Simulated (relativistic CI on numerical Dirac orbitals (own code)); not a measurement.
The 59-electron sequence from Au XXI to Cf XL

Calculated at this level of theory: Dirac-Coulomb-Breit CI, orbitals from a KLI potential per configuration, a model potential for QED, unscaled Slater integrals (own radial code, finite nucleus).

Configurations in the expansion (outside the closed core [Kr] 4d10): 4f¹¹5s², 4f¹³, 4f¹²5s, 4f⁵5s²5p⁶, 4f¹²5p, 4f¹²5d, 4f¹⁰5s²6s. The list is cut by size and lacks configurations that can hold low levels.

Energies above each ion's lowest level, in eV. Levels are followed by their leading LS label, which can pass from one level to another where the coupling changes.

```tsv
Ion	4f¹³ ²F°7/2	4f¹³ ²F°5/2	4f¹²5s ⁴H13/2	4f¹²5s ⁴H11/2	4f¹²5s ⁴F9/2
Au XXI	0	3.8533	24.22	25.389	25.831
Hg XXII	0	4.2526	33.479	34.686	35.128
Tl XXIII	0	4.6787	43.142	44.385	44.828
Pb XXIV	0	5.1326	53.19	58.759	54.91
Bi XXV	0	5.6155	63.601	69.623	65.356
At XXVII	?	?	?	?	?
Rn XXVIII	0	7.2498	96.844	104.42	98.697
Fr XXIX	0	7.8605	108.52	116.68	110.41
Ra XXX	0	8.5061	120.47	129.25	122.39
Ac XXXI	0	9.188	132.66	142.1	134.61
Th XXXII	0	9.9075	145.1	155.24	147.08
Pa XXXIII	0	10.666	157.72	168.6	159.73
Cm XXXVIII	0	15.086	223.25	238.45	225.4
Bk XXXIX	0	16.106	236.65	252.86	238.84
Cf XL	0	17.174	250.1	267.36	252.32
```

Q: Fill in the row of At XXVII.

A: 4f¹³ ²F°7/2 0, 4f¹³ ²F°5/2 6.6729, 4f¹²5s ⁴H13/2 85.441, 4f¹²5s ⁴H11/2 92.463, 4f¹²5s ⁴F9/2 87.262 (eV).

The lowest level keeps the configuration 4f¹³ and J = 7/2 throughout.

Between Z = 91 and 98 the energy of 4f¹³ ²F°5/2 follows a local power law Z^6.4. For orientation: electrostatic splittings inside a shell grow about linearly with the screened charge, excitations that change n as its square, and fine structure as its fourth power; written in Z itself the exponents are larger, since the screened charge grows faster in proportion.

Cost: 15 timed runs behind this needed 0.46 to 0.5 s of wall time each (median 0.49 s), on one thread (processor not recorded).
